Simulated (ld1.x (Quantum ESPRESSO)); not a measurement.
Pseudopotential generation for radium: TM, PBE, fully relativistic.

ld1.x (Quantum ESPRESSO) 7.5 input, shortened:

```
&input
   title='Ra', zed=88., rel=2, dft='PBE', iswitch=3,
   config='[Rn] 6d0 7s2 7p0', rel_dist='average'
 /
 &inputp
   pseudotype=2, tm=.true., lloc=-1, rcloc=2.60,
   nlcc=.true., rcore=0.50
 /
3
6S  1  0   2.00   0.00  1.85  1.85  0.0
6P  2  1   6.00   0.00  3.20  3.20  0.0
6D  3  2   0.00   0.00  0.95  0.95  0.0
 &test
   configts(1)='6s2 6p6 6d0 7s2 7p0'
 /
```

Open shells are filled in proportion to 2j + 1 (rel_dist='average').

Occupied shells without a wave of their own: 7s. They enter only through the test configuration that unscreens the potential, and ld1.x also counts them in the model core charge.

All-electron outer shells of the reference configuration (PBE, scalar-relativistic, ld1.x):

```
shell  level (eV)  outermost node (bohr)  outermost maximum (bohr)
   5p     -159.62                   0.43                      0.77
   5d      -69.20                   0.46                      0.88
   6s      -34.97                   0.86                      1.53
   6p      -16.58                   0.98                      1.84
   7s       -3.28                   2.00                      4.10
   6d       -1.31                   1.22                      3.03
   7p       -1.01                   2.56                      5.74
```

Q: Estimate the cutoffs (Ry, on a coarse ladder) from which the occupation-weighted sum of valence levels, in a spherical-Bessel basis at the reference potential, stays within 10 and 1 mRy of its value at 400 Ry.

A: 40 Ry and 70 Ry.

Q: Does the potential have ghost states?

A: Ghost states, extra bound levels that the all-electron valence spectrum of the same l lacks: d5/2 at -43.7 eV, d3/2 at -43.7 eV. A true bound ghost makes a file unfit for plane-wave use.

Q: Which valence shell sets the plane-wave cutoff?

A: 6s: its level needs 55 Ry to come within 1 mRy, against 35 Ry for 7s.

Its largest configuration-test error is -240 meV (6s2 6p6 6d0 7s0 7p0). 2 of 7 tests not solved or not reliable. Not counted: 6s2 6p6 6d1 7s0 7p0 (solver errors, printed error -3.2 eV); 6s2 6p6 6d0.5 7s1.5 7p0 (solver errors, printed error -563 meV).

ld1.x takes every shell without a wave as core, so the model core holds the 7s electrons as well and exchange and correlation see them twice. This cancels in the reference configuration, but the file is broken for other ones, and its errors say nothing about a proper core correction.

Cost: the run behind this needed 3 s of wall time on one thread (processor not recorded).
